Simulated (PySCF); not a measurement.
C4H6BF. Atoms are numbered in the order given.

```xyz
12

C      1.1333    -2.2049     0.0000
C      0.3881    -1.2403     0.0000
B     -0.5474    -0.0380     0.0000
C     -2.1035    -0.2410     0.0000
C      0.0265     1.4248     0.0000
F      1.3925     1.5426     0.0000
H      1.7985    -3.0501     0.0000
H     -2.3985    -0.8426     0.8768
H     -2.6859     0.6920     0.0000
H     -2.3985    -0.8426    -0.8768
H     -0.3886     1.9592    -0.8799
H     -0.3886     1.9592     0.8799
```
Charge 0, spin multiplicity 1.

Coordinates come from a PBE0-D3(BJ)/def2-SVP optimisation. This is a generated structure with no PubChem entry under its InChIKey; it may be hypothetical. The values are those of a single conformer.

These are r2SCAN/def2-TZVP run with PySCF values and carry that method's errors.

ESP charges are fitted to the potential on shells at 1.4 to 2.0 van der Waals radii. Atomic charges (e):

```json
[
 {"atom": "C1", "Löwdin": "-0.03", "IAO": "[?]", "meta-Löwdin": "-0.15", "ESP fit": "-0.30"},
 {"atom": "C2", "Löwdin": "0.00", "IAO": "-0.13", "meta-Löwdin": "-0.10", "ESP fit": "-0.26"},
 {"atom": "B3", "Löwdin": "-0.48", "IAO": "0.29", "meta-Löwdin": "0.20", "ESP fit": "0.64"},
 {"atom": "C4", "Löwdin": "-0.23", "IAO": "-0.58", "meta-Löwdin": "-0.46", "ESP fit": "-0.83"},
 {"atom": "C5", "Löwdin": "-0.27", "IAO": "[?]", "meta-Löwdin": "-0.02", "ESP fit": "-0.08"},
 {"atom": "F6", "Löwdin": "0.11", "IAO": "-0.32", "meta-Löwdin": "-0.31", "ESP fit": "-0.22"},
 {"atom": "H7", "Löwdin": "0.13", "IAO": "[?]", "meta-Löwdin": "0.18", "ESP fit": "0.30"},
 {"atom": "H8", "Löwdin": "0.16", "IAO": "[?]", "meta-Löwdin": "0.15", "ESP fit": "0.21"},
 {"atom": "H9", "Löwdin": "0.14", "IAO": "[?]", "meta-Löwdin": "0.12", "ESP fit": "0.17"},
 {"atom": "H10", "Löwdin": "0.16", "IAO": "[?]", "meta-Löwdin": "0.15", "ESP fit": "0.21"},
 {"atom": "H11", "Löwdin": "0.15", "IAO": "0.16", "meta-Löwdin": "0.13", "ESP fit": "0.08"},
 {"atom": "H12", "Löwdin": "0.15", "IAO": "0.16", "meta-Löwdin": "0.13", "ESP fit": "0.08"}
]
```

Fill in the missing entries. (The exact figures need the calculation; the answer reports its results.)


- C1, IAO: -0.18
- C5, IAO: -0.10
- H7, IAO: 0.21
- H8, IAO: 0.18
- H9, IAO: 0.15
- H10, IAO: 0.18

Give the Mayer and Wiberg (Löwdin basis) orders of the bonds. (An estimate is asked for; the answer gives what the named calculation found.)


```tsv
bond	Mayer	Wiberg
C1–C2	2.81	2.84
C2–B3	1.16	1.23
B3–C4	1.02	1.30
B3–C5	1.06	1.22
C5–F6	0.95	1.66
C1–H7	0.94	0.91
C4–H8	0.94	0.84
C4–H9	0.96	0.87
C4–H10	0.94	0.84
C5–H11	0.92	0.82
C5–H12	0.92	0.82
```
